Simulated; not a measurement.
Problem. Neutral tennessine, configuration [Rn] 5f14 6d10 7s2 7p5 (a chosen configuration; the ground configuration is not known). Calculated with a radial shooting solver on a logarithmic mesh with Libxc functionals: scalar-relativistic Kohn-Sham, PBEsol, spin-polarised, spherical densities, point nucleus; open shells are filled with parallel spins first (spin-orbit coupling, left out, can overturn this in heavy ions). Some entries of the table are withheld. Estimate them.

orbital,occ.,eigenvalue (eV),<1/r> (bohr^-1),<r> (bohr)
1s up,1,-220189.5,222.5,0.008822
1s down,1,-220189.4,222.5,0.008822
2s up,1,-45951.19,52.06,0.03727
2s down,1,-45951.18,52.06,0.03727
2p up,3,-32802.05,33.36,0.03922
2p down,3,-32802.04,33.36,0.03922
3s up,1,-12445.05,18.04,0.09831
3s down,1,-12445.05,18.04,0.09831
3p up,3,-8971.270,13.09,0.1106
3p down,3,-8971.263,13.09,0.1106
3d up,5,-7157.418,11.66,0.1026
3d down,5,-7157.412,11.66,0.1026
4s up,1,-3647.071,7.780,0.2099
4s down,1,-3647.063,7.780,0.2099
4p up,3,-2530.428,5.982,0.2417
4p down,3,-2530.420,5.982,0.2417
4d up,5,-1842.133,5.320,0.2500
4d down,5,-1842.124,5.320,0.2500
4f up,7,-1227.511,4.942,0.2362
4f down,7,-1227.503,4.942,0.2362
5s up,1,-1000.303,3.685,0.4110
5s down,1,-1000.287,3.685,0.4110
5p up,3,-625.2825,2.891,0.4855
5p down,3,-625.2677,2.891,0.4855
5d up,5,-369.9414,2.477,0.5442
5d down,5,-369.9232,2.477,0.5442
6s up,1,-210.2214,1.719,0.8147
6s down,1,-210.1822,1.719,0.8148
5f up,7,-139.7601,2.066,0.6255
5f down,7,-139.7359,2.066,0.6255
6p up,3,-102.9135,(1),1.025
6p down,3,-102.8768,(2),1.025
6d up,5,-31.1106,0.9599,1.352
6d down,5,-30.9959,0.9621,1.349
7s up,1,-25.4617,(3),1.853
7s down,1,-25.1179,(4),1.846
7p up,3,-6.4194,0.4429,2.842
7p down,2,-5.8880,0.4415,2.861

Solution. 
(1) 6p up <1/r> (bohr^-1): 1.297
(2) 6p down <1/r> (bohr^-1): 1.298
(3) 7s up <1/r> (bohr^-1): 0.7013
(4) 7s down <1/r> (bohr^-1): 0.7048

Cost: the run behind this took 0.46 s of wall time on one thread (processor not recorded).
